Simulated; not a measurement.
Starting geometry of a relaxation: [CaF]+, multiplicity 1.

```xyz
2

Ca    -0.4777    -0.4690    -0.7311
F      0.4777     0.4690     0.7311
```
Charge +1, spin multiplicity 1.

Level of theory: PBE0/def2-TZVP, unrestricted.

After 4 energy evaluations the energy has fallen by 2.83 kcal/mol and the intended bonds are there. The end point (C∞v): minimum.

Final geometry:
Distances (Å): Ca1–F2 1.870.

No other multiplicity that converged ends lower. At the end point <S²> = 0.00. Bonds are judged by distance (1.2 times the sum of covalent radii, 1.32 for bridging hydrogen, 1.5 where pieces are held stiffly; atoms across a flat four-ring of two O, N, S or halogen bridges, and doubly bridged s-block atoms, are not joined).

The first relaxation and Hessian took about 19 core-seconds (a rough figure).
